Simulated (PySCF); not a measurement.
# How methods differ on the ionisation energy of Am(56+)

Am(56+) [Kr] 4d3 (4F) → Am(57+) [Kr] 4d2 (3F), as a difference of total energies. Computed with PySCF 2.14 in an uncontracted even-tempered set (18 s from 8 bohr⁻², ratio 2.5; 14 p from 10 bohr⁻², ratio 2.5; 8 d from 10 bohr⁻², ratio 2.5; 4 f from 44 bohr⁻², ratio 2.7; 3 g from 66 bohr⁻², ratio 2.7), with scalar relativity by spin-free X2C-1e. Correlated levels: outer shells: [Ar] 3d10 frozen; virtual orbitals above 40 to 60 times the deepest correlated orbital energy dropped. The calculations carry no spin-orbit coupling.

| method | ionisation energy (eV) |
| --- | --- |
| UHF | 3445.5 |
| LDA | 3446.9 |
| PBE | 3447.1 |
| PBE0 | 3447.2 |
| r2SCAN | 3447.7 |
| MP2 (outer shells) | 3445.4 |
| SCS-MP2 (outer shells) | 3445.2 |

Spin-orbit coupling is strong in these open shells (close to jj coupling). The scalar numbers leave it out and a first-order estimate fails, so it can dominate the gap to the real levels.

Breit and QED terms and the two-electron picture change are absent.

For comparison: 3479 ± 5 eV (theoretical estimate listed by NIST; NIST Atomic Spectra Database, ionization energies).
